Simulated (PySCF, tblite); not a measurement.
Isomers of C6H13OP, one GFN2-xTB conformer each. Single-point energies are computed at PBE0/pcSseg-1 (PySCF, gas phase, no added dispersion term), electronic only.

Question: Rank them by PBE0/pcSseg-1 energy, lowest first (kJ/mol).
A. `[CH2:1]=[CH:2][CH2:3][P@@:4]([CH3:5])(=[O:6])[CH2:7][CH3:8]` with C1–C2–C3–P4 114°, C2–C3–P4–C5 -65°, C3–P4–C7–C8 -72°
B. `[CH2:1]=[CH:2][P@@:3]([CH3:4])(=[O:5])[CH:6]([CH3:7])[CH3:8]` with C1–C2–P3–C4 -122°, C2–P3–C6–C7 -66°
C. `CC(C)(C)[C@@H]1C[P@@H]1=O`
D. `[CH3:1][CH2:2][P@@:3]1(=[O:4])[CH2:5][CH2:6][C@@H:7]1[CH3:8]` with C1–C2–P3–O4 56°, C2–P3–C5–C6 125°, P3–C5–C6–C7 -19°, C5–C6–C7–C8 137°, C2–P3–C7–C6 -125°
E. `[CH3:1][C@@H:2]1[CH2:3][P@:4]([CH3:5])(=[O:6])[C@@H:7]1[CH3:8]` with C1–C2–C3–P4 -143°, C2–C3–P4–C5 -91°, C3–P4–C7–C8 102°, C1–C2–C7–P4 141°
F. `[CH3:1][C:2](=[O:3])[PH:4][CH2:5][CH:6]([CH3:7])[CH3:8]` with C1–C2–P4–C5 151°, C2–P4–C5–C6 175°, P4–C5–C6–C7 63°

Answer: E (0.0), D (14.6), A (25.2), B (30.6), F (60.4), C (116.6).

As drawn, the lowest has a four-membered ring, which the highest lacks; the highest has a three-membered ring and a quaternary carbon, which the lowest lacks. Neighbours about 10 kJ/mol apart or less (C=CC[P@@](C)(=O)CC and C=C[P@@](C)(=O)C(C)C) can change places with a better method, another conformer or zero-point energy. GFN2-xTB itself gives, in the same order: 0.0, 10.3, 61.5, 62.5, 157.4, 100.5. Both levels put the same isomer lowest; measured from each level's own lowest isomer, the values differ by up to 97.0 kJ/mol (CC(=O)PCC(C)C: 157.4 against 60.4).

Q: Which frontier levels, dipoles and rotational constants go with these structures?

A: 
| SMILES | HOMO (eV, PBE0/pcSseg-1) | LUMO (eV) | dipole (D) | A, B, C (MHz) |
| --- | --- | --- | --- | --- |
| C[C@@H]1C[P@](C)(=O)[C@@H]1C | -7.37 | 0.82 | 4.06 | 2667, 1369, 1163 |
| CC[P@@]1(=O)CC[C@@H]1C | -7.35 | 0.82 | 3.78 | 2370, 1391, 1202 |
| C=CC[P@@](C)(=O)CC | -7.20 | 0.07 | 3.79 | 2712, 1087, 996.2 |
| C=C[P@@](C)(=O)C(C)C | -7.46 | -0.49 | 3.63 | 2254, 1433, 1145 |
| CC(=O)PCC(C)C | -6.80 | -0.72 | 2.12 | 3672, 798.8, 695.5 |
| CC(C)(C)[C@@H]1C[P@@H]1=O | -7.06 | 0.73 | 3.67 | 2800, 1243, 1126 |

Q: What happens when harmonic zero-point energies from GFN2-xTB frequencies are added?

A: 
```tsv
SMILES	ZPE (kJ/mol)	electronic (kJ/mol)	with ZPE (kJ/mol)
C[C@@H]1C[P@](C)(=O)[C@@H]1C	469.0	0.0	0.0
CC[P@@]1(=O)CC[C@@H]1C	469.9	14.6	15.5
C=CC[P@@](C)(=O)CC	459.6	25.2	15.8
C=C[P@@](C)(=O)C(C)C	460.8	30.6	22.4
CC(=O)PCC(C)C	460.7	60.4	52.1
CC(C)(C)[C@@H]1C[P@@H]1=O	466.1	116.6	113.7
```

The zero-point energies span 10.3 kJ/mol. The order is unchanged.

Wall time of the runs with 21 atoms in the input, where recorded: PBE0/pcSseg-1 NMR shielding in PySCF (6 runs), 45 s to 2.4 min each. They ran on one thread of AMD EPYC 7R43 or Arm Neoverse V1 (where recorded). Some hosts were shared with other jobs, which can slow a run.
